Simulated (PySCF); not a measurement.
PySCF was given this input:
```python
from pyscf import gto, scf, dft

mol = gto.Mole()
mol.atom = '''
    O     1.122635   -0.525291    0.070976
    C    -0.122922    0.042215   -0.009639
    O    -0.135894    1.282930    0.037878
    O    -1.099698   -0.711506   -0.106471
    H     1.782843    0.185413    0.103668
'''
mol.basis = 'def2-svp'
mol.charge = -1
mol.spin = 0
mol.verbose = 4
mol.build()

mf = dft.RKS(mol)
mf.xc = 'pbe0'
mf.kernel()
g = mf.nuc_grad_method()
grad = g.kernel()
```

Problem. What does this run give for the number of basis functions, Mulliken (on the basis functions themselves) charges in atom order, total energy, HOMO-LUMO gap?

Solution. 
```yaml
number_of_basis_functions: 61
Mulliken (on the basis functions themselves) charges in atom order: O1 -0.31, C2 0.13, O3 -0.49, O4 -0.46, H5 0.12
total_energy: -263.9566 Eh
HOMO-LUMO gap: 7.15 eV
```
